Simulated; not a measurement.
Fractional charge and spin in the 6d shell of seaborgium: the spin-up occupation runs from 1 to 2 and the spin-down occupation from 1 to 2; the fullest corner is Sg+, [Rn] 5f14 7s(up 0.5, down 0.5) 6d(up 2, down 2). Method: scalar-relativistic Kohn-Sham, BLYP, spin-polarised, spherical densities, point nucleus; computed with a radial shooting solver on a logarithmic mesh with Libxc functionals. Energy (eV) above the fullest corner. The planes named below are the two flat planes that join the four corners, with an edge along up + down = one added electron.

down \ up,1,1.5,2
1,40.442,26.537,15.160
1.5,26.537,15.302,6.459
2,15.160,6.459,0.000

Corners above the fullest one (they belong to Sg2+ and the next ion): (up 2, down 1) 15.160 eV, (up 1, down 2) 15.160 eV, (up 1, down 1) 40.442 eV. With half an added electron in each spin the energy lies 0.142 eV from the planes, and with half an added electron in spin up alone -1.263 eV. The planes are only a guide here: the flat-plane condition holds for ground states with one frontier orbital, while this shell is degenerate and averaged over m.

Timing: 6 timed runs behind this took 0.4 to 0.41 s of wall time each (median 0.41 s), on one thread (processor not recorded).
